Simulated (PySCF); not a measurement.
Isomers of CH3B2N. Isolated molecules, 0 K electronic values unless said otherwise. One relaxed conformer stands for each flexible species; it need not be the lowest. Strings in code marks are SMILES.

The brightest of the four lowest singlets (TDA) from two functionals at the same geometries (PBE0-D3(BJ)/def2-TZVP), both in PySCF: PBE-D3(BJ)/def2-TZVP and ωB97X-D3(BJ)/def2-TZVP. Excitations are Tamm–Dancoff values on a coarser integration grid. The basis has no diffuse functions, so Rydberg states are missing or too high.

| species | PBE-D3(BJ)/def2-TZVP (eV) | ωB97X-D3(BJ)/def2-TZVP (eV) |
|---|---|---|
| `NC1=BB1` | 5.30 | 5.52 |
| `N(=C)B=B` | 3.29 | 4.02 |
| `B=NB=C` | 4.39 | 5.45 |
| `C=BB=N` | 5.97 | 6.51 |
| `[H]/B=C/N=B` | 5.09 | 5.42 |
| `B1=CB1N` | 5.69 | 5.77 |

Over these rows, drawn at random from the members with no instability flagged (it was tested for open shells, ions and some series alone), PBE minus ωB97X-D3(BJ): mean -0.50 eV, from -1.06 eV to -0.09 eV.
